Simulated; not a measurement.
Reactions of CH$_{5}$BTe, SMILES `B[Te]C`.

Computed with an electronic-structure code on PBE0-D4/def2-TZVP structures; ΔE is electronic, products minus reactants. CCSD(T)/CBS adds triple-zeta CCSD(T) − MP2 to the extrapolated MP2 energy (def2 sets, frozen cores). This one scheme is used for every species. DFT in def2-TZVPP. def2 core potentials past Kr. For Ge, Te outer-core shells are correlated without core-valence functions, which leaves a few kJ/mol of doubt a bond. Scalar relativity is left out up to krypton. Each species was taken in one conformer, which may not be the lowest.

```json
{"reaction": "`B[Te]C` + `CC1CC=CC1` → `CB[Te]C` + `C1=CCCC1`", "ωB97X-V (kJ/mol)": "-40", "PBE-D4 (kJ/mol)": "-43", "CCSD/CBS(def2) (kJ/mol)": "-40", "ωB97M-V (kJ/mol)": "-41"}
{"reaction": "`B[Te]C` + `CC(=N)N` → `CNC(C)=N` + `B[TeH]`", "ωB97X-V (kJ/mol)": "23", "PBE-D4 (kJ/mol)": "29", "CCSD/CBS(def2) (kJ/mol)": "31", "ωB97M-V (kJ/mol)": "26"}
{"reaction": "`B[Te]C` + `CC(=N)O` → `C/N=C(\\C)O` + `B[TeH]`", "ωB97X-V (kJ/mol)": "37", "PBE-D4 (kJ/mol)": "40", "CCSD/CBS(def2) (kJ/mol)": "46", "ωB97M-V (kJ/mol)": "40"}
{"reaction": "`B[Te]C` + GeH₄ → `C[Te][GeH3]` + BH₃", "ωB97X-V (kJ/mol)": "24", "PBE-D4 (kJ/mol)": "39", "CCSD/CBS(def2) (kJ/mol)": "23", "ωB97M-V (kJ/mol)": "25"}
{"reaction": "`B[Te]C` + `CC=N` → `C[Te]C(C)=N` + BH₃", "ωB97X-V (kJ/mol)": "103", "PBE-D4 (kJ/mol)": "107", "CCSD/CBS(def2) (kJ/mol)": "105", "ωB97M-V (kJ/mol)": "105"}
{"reaction": "`B[Te]C` + `C#C[SiH3]` → `C#C[SiH2][Te]C` + BH₃", "ωB97X-V (kJ/mol)": "27", "PBE-D4 (kJ/mol)": "38", "CCSD/CBS(def2) (kJ/mol)": "27", "ωB97M-V (kJ/mol)": "28"}
{"reaction": "`B[Te]C` + `O[SiH3]` → `C[Te][SiH2]O` + BH₃", "ωB97X-V (kJ/mol)": "26", "PBE-D4 (kJ/mol)": "37", "CCSD/CBS(def2) (kJ/mol)": "28", "ωB97M-V (kJ/mol)": "27"}
{"reaction": "`B[Te]C` + `C=CF` → `C=C(F)[Te]C` + BH₃", "ωB97X-V (kJ/mol)": "117", "PBE-D4 (kJ/mol)": "130", "CCSD/CBS(def2) (kJ/mol)": "122", "ωB97M-V (kJ/mol)": "119"}
```

**Question.** Give the CCSD(T)/CBS values in the same order. (Estimate.)

**Answer.** Computed: -39, 33, 47, 28, 104, 30, 31, 123 kJ/mol.

Largest T1 diagnostic: 0.015, for `B[TeH]`.

Wall times of runs on species here (4 to 16 atoms): PBE-D4/def2-TZVPP single point (20 runs), 0.65 to 15 s each on 2 to 4 threads, plus one NVIDIA H100 GPU for one of the runs; CCSD(T)/def2-TZVPP single point (20 runs), 0.85 s to 16 min each on 2 to 4 threads, plus one NVIDIA H100 GPU for one of the runs. They ran on various AMD EPYC, Arm Neoverse and Intel Xeon processors (where recorded). Some hosts and some GPUs were shared, so the times are rough. The program was a development build.
